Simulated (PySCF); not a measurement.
Geometry:
```
atom   x (Å)   y (Å)   z (Å)
 Cu1   0.108   0.029  -2.141
  C2   0.109   0.027  -0.239
  N3  -0.271   1.018   0.600
  C4  -0.141   0.675   1.928
  C5   0.345  -0.594   1.938
  N6   0.485  -0.953   0.615
  H7  -0.611   1.907   0.259
  H8  -0.393   1.345   2.744
  H9   0.596  -1.253   2.763
 H10   0.830  -1.846   0.288
 S11   0.138   0.073  -4.301
 H12  -1.080  -0.510  -4.403
```

- GIAO B3LYP/pcSseg-1 (pcSseg-2 on Cu) shieldings
- geometry from PBE0-D3(BJ)/def2-SVP
- program: PySCF
- in vacuum, no relativistic terms, equivalent nuclei averaged, one computed conformer

Shifts are taken against calculated references (same method and geometry level): ¹³C, ¹H against TMS; ¹⁵N vs NH3; CS2 for ³³S.

```json
{"atoms": "N3/N6", "nucleus": "¹⁵N", "count": "2", "δ (ppm)": "205.9"}
{"atoms": "C2", "nucleus": "¹³C", "count": "1", "δ (ppm)": "182.8"}
{"atoms": "S11", "nucleus": "³³S", "count": "1", "δ (ppm)": "-319"}
{"atoms": "H12", "nucleus": "¹H", "count": "1", "δ (ppm)": "-1.78"}
{"atoms": "H7/H10", "nucleus": "¹H", "count": "2", "δ (ppm)": "8.49"}
{"atoms": "C4/C5", "nucleus": "¹³C", "count": "2", "δ (ppm)": "?"}
{"atoms": "H8/H9", "nucleus": "¹H", "count": "2", "δ (ppm)": "?"}
```

Fill in the missing shifts.

Results:


- C4/C5: 120.5 ppm, carbon bonded to C, N, H
- H8/H9: 6.85 ppm, hydrogen on a carbon bonded to C, N

OH and NH positions are those of a molecule without intermolecular hydrogen bonds; in solution they move with solvent, concentration and temperature, and exchange usually removes their couplings. Shifts are as computed, not scaled to solution data. Of 1309 compounds with measured shifts, 239 miss one by over three times the rms of a fit or turn the order of signals round; such compounds aren't used in these exercises. Experimental scales use liquid or dissolved standards, which lie at an offset from isolated NH3 (liquid NH3: subtract about 20 ppm). Unscaled 15N shifts of sp2 nitrogen come out 20 to 40 ppm too high even then.

The B3LYP/pcSseg-1 Cu:pcSseg-2 NMR shielding run behind this (12 atoms in its input) took 75 s (wall time) on one thread of Intel Xeon at 2.5 GHz, with a peak memory of 1.1 GiB. The host was shared, so the time is rough.
